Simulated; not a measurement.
`S[SiH2][GaH][I]` + `CC=N` → `[CH3][GaH][SiH2]S` + `N=CI`  (formal exchange of groups at a Ga–I bond)

Program: an electronic-structure code. Geometries: PBE0-D4/def2-TZVP. ΔE: electronic, gas phase. CCSD(T)/CBS adds triple-zeta CCSD(T) − MP2 to the extrapolated MP2 energy (def2 sets, frozen cores). DFT in def2-TZVPP. B3LYP here is the variant with VWN-RPA as its local correlation; programs differ in this. def2 core potentials past Kr. For Ga, I outer-core shells are correlated without core-valence functions, which leaves a few kJ/mol of doubt a bond. Scalar relativity is left out up to krypton. Each species was taken in one conformer, which may not be the lowest. Close contacts that the SMILES don't draw, and that count in the energies: S···Ga 2.84 Å in `[CH3][GaH][SiH2]S`.

```json
{"level": "PBE-D4", "ΔE (kJ/mol)": "164.5", "difference from CCSD(T)/CBS": "-15.2"}
{"level": "B3LYP-D4", "ΔE (kJ/mol)": "179.9", "difference from CCSD(T)/CBS": "0.2"}
{"level": "ωB97X-V", "ΔE (kJ/mol)": "184.7", "difference from CCSD(T)/CBS": "5.0"}
{"level": "ωB97M-V", "ΔE (kJ/mol)": "180.1", "difference from CCSD(T)/CBS": "0.4"}
{"level": "B2PLYP", "ΔE (kJ/mol)": "180.1", "difference from CCSD(T)/CBS": "0.4"}
{"level": "PBE", "ΔE (kJ/mol)": "164.7", "difference from CCSD(T)/CBS": "-15.0"}
{"level": "r2SCAN", "ΔE (kJ/mol)": "172.1", "difference from CCSD(T)/CBS": "-7.6"}
{"level": "B3LYP", "ΔE (kJ/mol)": "180.0", "difference from CCSD(T)/CBS": "0.3"}
{"level": "MP2/def2-TZVPP", "ΔE (kJ/mol)": "177.0", "difference from CCSD(T)/CBS": "-2.7"}
{"level": "SCS-MP2/def2-TZVPP", "ΔE (kJ/mol)": "179.9", "difference from CCSD(T)/CBS": "0.2"}
{"level": "CCSD/def2-TZVPP", "ΔE (kJ/mol)": "183.7", "difference from CCSD(T)/CBS": "4.0"}
{"level": "CCSD(T)/def2-TZVPP", "ΔE (kJ/mol)": "176.4", "difference from CCSD(T)/CBS": "-3.3"}
{"level": "MP2/def2-QZVPP", "ΔE (kJ/mol)": "178.8", "difference from CCSD(T)/CBS": "-0.9"}
{"level": "SCS-MP2/def2-QZVPP", "ΔE (kJ/mol)": "182.0", "difference from CCSD(T)/CBS": "2.3"}
{"level": "MP2/CBS(def2)", "ΔE (kJ/mol)": "180.4", "difference from CCSD(T)/CBS": "0.7"}
{"level": "CCSD/CBS(def2)", "ΔE (kJ/mol)": "187.1", "difference from CCSD(T)/CBS": "7.4"}
{"level": "CCSD(T)/CBS", "ΔE (kJ/mol)": "179.7", "difference from CCSD(T)/CBS": "0"}
```

Largest T1 diagnostic among the species: 0.013.

In def2-TZVPP, CCSD(T) changes the Hartree–Fock value by −47.8 kJ/mol (the triples alone add −7.4 kJ/mol) and MP2 changes it by −47.1 kJ/mol. From PBE to PBE0 (25 % exact exchange), in def2-TZVPP and without D4, ΔE moves by +16.1 kJ/mol.

CCSD(T)/CBS has its own doubt, a few kJ/mol and more with outer-core shells, so smaller differences from it don't rank the levels.

Wall times of runs on species here (5 to 11 atoms): PBE-D4/def2-TZVPP single point (4 runs), 1.1 to 2.4 s each; B3LYP-D4/def2-TZVPP single point (4 runs), 1.3 to 4.9 s each; wB97X-V/def2-TZVPP single point (4 runs), 2.8 to 8 s each; wB97M-V/def2-TZVPP single point (4 runs), 3.6 to 12 s each; PBE0-D4/def2-TZVP vibrational analysis (3 runs), 29 s to 1.8 min each; CCSD(T)/def2-TZVPP single point (4 runs), 12 s to 2.3 min each. They ran on 2 to 4 threads of Arm Neoverse V2 or Intel Xeon 6975P-C (where recorded). Some hosts were shared, and the program was a development build.
